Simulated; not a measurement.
Values are calculated unless marked as measured or tabulated.
Sb47+, 4 electrons, occupied as [He] 2s2. Code: a radial shooting solver on a logarithmic mesh with Libxc functionals. Model: Dirac Kohn-Sham, PBE, spin-unpolarised, spherical densities, point nucleus.

Normalised radial functions P(r) = r R(r) (large component), r in bohr:

r          2p1/2
0.002797  0.0579
0.003701  0.0869
0.004936  0.1335
0.006531  0.2040
0.008711  0.3158
0.01162   0.4862
0.01537   0.7298
0.0205    1.0826
0.02735   1.5491
0.03618   2.0890
0.04826   2.6490
0.06386   3.0430
0.08517   3.0905
0.1136    2.6382
0.1503    1.8109
0.2005    0.9076
0.2674    0.3018
0.3538    0.0612

2p1/2 (empty): eigenvalue -8261.8 eV, 0 radial nodes, <r> = 0.0960 bohr, 90 % of the charge inside 0.156 bohr.

Run time: the calculation behind this needed 0.05 s of wall time on one thread (processor not recorded).
